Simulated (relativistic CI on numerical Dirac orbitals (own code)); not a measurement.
**Electric-dipole transitions in Mc43+**

Calculated at this level of theory: Dirac-Coulomb-Breit CI, KLI orbitals optimised for each configuration, model QED (radiative potential, 1s self-energy scaled to tabulated hydrogen-like ionisation energies up to Z = 110 and extrapolated), unscaled Slater integrals (own radial code, finite nucleus).

CI space (outside the closed core [Kr] 4d10 4f14): 5s²5p⁶5d⁴, 5s²5p⁶5d³5f, 5s²5p⁵5d⁵, 5s²5p⁶5d³5g, 5s²5p⁶5d³6s, 5s²5p⁵5d⁴5f, 5s5p⁶5d⁵, 5s²5p⁶5d²5f6s, 5s²5p⁶5d³6p, 5s²5p⁵5d⁴5g, 5s5p⁶5d⁴5f, 5s²5p⁶5d²5f5g, 5s²5p⁶5d²6s6p, 5s²5p⁶5d³6d, 5s²5p⁶5d³7s, 5s²5p⁶5d²6s², 5s²5p⁶5d5f6s², 5s²5p⁶5d5g6s², 5s²5p⁵5d²5f6s², 5p⁶5d⁶, 5p⁵5d⁷, 5p⁵5d⁶5f. Double excitations out of closed p, d and f shells are left out; levels of such configurations are missing from the list, as are those of other unlisted configurations, and high levels can miss mixing partners. These lack a partner that the ground configuration has and come out too high: 5s²5p⁵5d⁴5g.

```csv
λ vac (nm),Lower,Upper,A (s⁻¹),E lower (eV),E upper (eV)
4.1341,5s²5p⁶5d⁴ ³F3 [5],5s²5p⁶5d³5f ³F°4 [201],3.69e+12,50.203,350.110
4.1342,5s²5p⁶5d⁴ ⁵D2 [4],5s²5p⁶5d³5f ³G°3 [198],2.85e+12,49.257,349.159
4.1483,5s²5p⁶5d⁴ ³P0 [1],5s²5p⁶5d³5f ³D°1 [80],8.22e+12,0.000,298.877
4.1553,5s²5p⁶5d⁴ ³F4 [3],5s²5p⁶5d³5f ³G°5 [189],7.39e+12,47.943,346.316
4.1642,5s²5p⁶5d⁴ ³H5 [10],5s²5p⁶5d³5f ³I°6 [305],3.65e+12,93.290,391.031
4.1667,5s²5p⁶5d⁴ ⁵D2 [4],5s²5p⁶5d³5f ³D°2 [192],4.33e+12,49.257,346.815
4.1678,5s²5p⁶5d⁴ ¹I6 [11],5s²5p⁶5d³5f ¹K°7 [312],4.17e+12,94.547,392.028
4.1798,5s²5p⁶5d⁴ ³H4 [8],5s²5p⁶5d³5f ⁵F°4 [293],3.75e+12,91.387,388.017
4.1838,5s²5p⁶5d⁴ ³F3 [5],5s²5p⁶5d³5f ³G°4 [191],2.58e+12,50.203,346.548
4.1929,5s²5p⁶5d⁴ ⁵D2 [4],5s²5p⁶5d³5f ³D°1 [187],5.56e+12,49.257,344.959
4.1939,5s²5p⁶5d⁴ ³F4 [3],5s²5p⁶5d³5f ¹G°4 [184],4.20e+12,47.943,343.574
4.1958,5s²5p⁶5d⁴ ³H5 [10],5s²5p⁶5d³5f ³H°6 [296],2.41e+12,93.290,388.786
4.2019,5s²5p⁶5d⁴ ¹I6 [11],5s²5p⁶5d³5f ³I°7 [300],3.81e+12,94.547,389.617
4.2083,5s²5p⁶5d⁴ ³G4 [14],5s²5p⁶5d³5f ³H°5 [306],5.05e+12,96.741,391.359
4.2095,5s²5p⁶5d⁴ ³H4 [8],5s²5p⁶5d³5f ⁵F°5 [288],2.11e+12,91.387,385.922
4.2419,5s²5p⁶5d⁴ ³F4 [3],5s²5p⁵5d⁵ ³F°4 [173],1.66e+12,47.943,340.230
4.2898,5s²5p⁶5d⁴ ³G5 [23],5s²5p⁶5d³5f ³H°6 [375],3.33e+12,141.202,430.224
4.2940,5s²5p⁶5d⁴ ³H6 [24],5s²5p⁶5d³5f ³I°7 [374],6.10e+12,141.444,430.180
4.3082,5s²5p⁶5d⁴ ¹G4 [30],5s²5p⁶5d³5f ¹H°5 [388],5.80e+12,150.657,438.441
4.3881,5s²5p⁶5d⁴ ¹I6 [11],5s²5p⁶5d³5f ³H°6 [266],2.50e+12,94.547,377.097
```

Terms are leading LS components. Brackets give the number of a level in order of energy, since labels repeat. The list gives strong lines, with weight on those to low levels, without lines whose two gauges differ by over a factor of 2.5, among the lowest 400 of 10155 levels, so that lines to higher ones, which can be the strongest, are missing. Levels whose partners in the same complex of configurations lie outside the list can be far off, and so can their lines. Rates are taken at the computed energies, electric ones in the length gauge.

At this charge energies of transitions that change n are usually good to better than 1 %, and those within a shell (Δn = 0) to a few per cent.

LS names give the leading component of a level, which can be under half, so a name can repeat, a term be missing and a line seem to break the LS rules.

Cost: the run behind this needed 18 s of wall time on one thread of Intel Xeon Platinum 8488C (Sapphire Rapids). The host was shared with other jobs, which can slow a run.
